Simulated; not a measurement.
[RuCp(CO)2]- (C₇H₅O₂Ru⁻). The state is a triplet with charge -1. Geometry r2SCAN-D4/def2-SVPD.

```csv
atom,x (Å),y (Å),z (Å)
Ru1,-0.402,-0.471,0.860
C2,-0.676,0.885,-1.296
C3,-0.534,-0.475,-1.666
C4,0.781,-0.906,-1.293
C5,1.432,0.187,-0.663
C6,0.517,1.283,-0.617
H7,-1.582,1.481,-1.389
H8,-1.286,-1.083,-2.170
H9,1.204,-1.897,-1.457
H10,2.429,0.171,-0.226
H11,0.718,2.267,-0.197
C12,-1.780,0.271,1.835
O13,-2.526,0.666,2.667
C14,0.632,-1.054,2.273
O15,1.075,-1.326,3.338
```

In the def2 sets Ru takes a core potential; there is no spin–orbit coupling. At LDA (SPW92)/def2-TZVPD, PBE-D4/def2-TZVPD, r2SCAN-D4/def2-TZVPD, r2SCANh-D4/def2-TZVPD and others the highest occupied level of the charge -1 triplet lies above zero (up to 1.35 eV). It is a level of α spin, whose loss leaves a doublet; that state wasn't run at this geometry and level. The electron is either unbound and held by the finite basis, or the level is raised by self-interaction error. At PBE0-D4/def2-TZVPD a singlet of charge -1 lies 1.69 eV below the triplet, each at its own geometry.

**Question.** Estimate the α-spin orbital energies around the gap (eV) with LDA (SPW92)/def2-TZVPD, PBE-D4/def2-TZVPD, r2SCAN-D4/def2-TZVPD, r2SCANh-D4/def2-TZVPD, PBE0-D4/def2-TZVPD.

**Answer.** 
```json
{"orbital": "HOMO−5", "LDA (SPW92)/def2-TZVPD": "-2.78", "PBE-D4/def2-TZVPD": "-2.55", "r2SCAN-D4/def2-TZVPD": "-2.72", "r2SCANh-D4/def2-TZVPD": "-3.16", "PBE0-D4/def2-TZVPD": "-3.67"}
{"orbital": "HOMO−4", "LDA (SPW92)/def2-TZVPD": "-1.75", "PBE-D4/def2-TZVPD": "-1.52", "r2SCAN-D4/def2-TZVPD": "-1.71", "r2SCANh-D4/def2-TZVPD": "-2.19", "PBE0-D4/def2-TZVPD": "-2.74"}
{"orbital": "HOMO−3", "LDA (SPW92)/def2-TZVPD": "-1.50", "PBE-D4/def2-TZVPD": "-1.28", "r2SCAN-D4/def2-TZVPD": "-1.48", "r2SCANh-D4/def2-TZVPD": "-1.96", "PBE0-D4/def2-TZVPD": "-2.50"}
{"orbital": "HOMO−2", "LDA (SPW92)/def2-TZVPD": "-1.19", "PBE-D4/def2-TZVPD": "-1.00", "r2SCAN-D4/def2-TZVPD": "-1.30", "r2SCANh-D4/def2-TZVPD": "-1.82", "PBE0-D4/def2-TZVPD": "-2.32"}
{"orbital": "HOMO−1", "LDA (SPW92)/def2-TZVPD": "-0.50", "PBE-D4/def2-TZVPD": "-0.35", "r2SCAN-D4/def2-TZVPD": "-0.60", "r2SCANh-D4/def2-TZVPD": "-0.98", "PBE0-D4/def2-TZVPD": "-1.36"}
{"orbital": "HOMO", "LDA (SPW92)/def2-TZVPD": "1.20", "PBE-D4/def2-TZVPD": "1.35", "r2SCAN-D4/def2-TZVPD": "1.25", "r2SCANh-D4/def2-TZVPD": "0.90", "PBE0-D4/def2-TZVPD": "0.52"}
{"orbital": "LUMO", "LDA (SPW92)/def2-TZVPD": "2.60", "PBE-D4/def2-TZVPD": "2.76", "r2SCAN-D4/def2-TZVPD": "2.96", "r2SCANh-D4/def2-TZVPD": "3.22", "PBE0-D4/def2-TZVPD": "3.35"}
{"orbital": "LUMO+1", "LDA (SPW92)/def2-TZVPD": "2.77", "PBE-D4/def2-TZVPD": "2.80", "r2SCAN-D4/def2-TZVPD": "3.36", "r2SCANh-D4/def2-TZVPD": "3.52", "PBE0-D4/def2-TZVPD": "3.44"}
{"orbital": "LUMO+2", "LDA (SPW92)/def2-TZVPD": "3.42", "PBE-D4/def2-TZVPD": "3.38", "r2SCAN-D4/def2-TZVPD": "3.98", "r2SCANh-D4/def2-TZVPD": "4.10", "PBE0-D4/def2-TZVPD": "3.89"}
{"orbital": "LUMO+3", "LDA (SPW92)/def2-TZVPD": "3.46", "PBE-D4/def2-TZVPD": "3.43", "r2SCAN-D4/def2-TZVPD": "4.01", "r2SCANh-D4/def2-TZVPD": "4.13", "PBE0-D4/def2-TZVPD": "3.90"}
{"orbital": "LUMO+4", "LDA (SPW92)/def2-TZVPD": "3.51", "PBE-D4/def2-TZVPD": "3.64", "r2SCAN-D4/def2-TZVPD": "4.05", "r2SCANh-D4/def2-TZVPD": "4.33", "PBE0-D4/def2-TZVPD": "4.28"}
{"orbital": "LUMO+5", "LDA (SPW92)/def2-TZVPD": "3.57", "PBE-D4/def2-TZVPD": "3.68", "r2SCAN-D4/def2-TZVPD": "4.09", "r2SCANh-D4/def2-TZVPD": "4.37", "PBE0-D4/def2-TZVPD": "4.29"}
{"orbital": "β HOMO", "LDA (SPW92)/def2-TZVPD": "-0.81", "PBE-D4/def2-TZVPD": "-0.60", "r2SCAN-D4/def2-TZVPD": "-0.72", "r2SCANh-D4/def2-TZVPD": "-1.14", "PBE0-D4/def2-TZVPD": "-1.64"}
{"orbital": "β LUMO", "LDA (SPW92)/def2-TZVPD": "0.33", "PBE-D4/def2-TZVPD": "0.74", "r2SCAN-D4/def2-TZVPD": "1.17", "r2SCANh-D4/def2-TZVPD": "1.64", "PBE0-D4/def2-TZVPD": "2.03"}
```

Timing: 5 timed runs behind this (inputs of 15 atoms) took 12 to 74 s of wall time each (median 41 s), on 4 threads of Arm Neoverse V1. Of these: PBE-D4/def2-TZVPD single point, 22 s; r2SCAN-D4/def2-TZVPD single point, 41 s; PBE0-D4/def2-TZVPD single point, 58 s; r2SCANh-D4/def2-TZVPD single point, 74 s. Launch command: `dft run in.yaml --threads 4 --pin off --events-out ev --progress --plain --max-ram 8704MiB`. Each time covers all that its run computed. The hosts were shared, so the times are rough. The program was a development build.
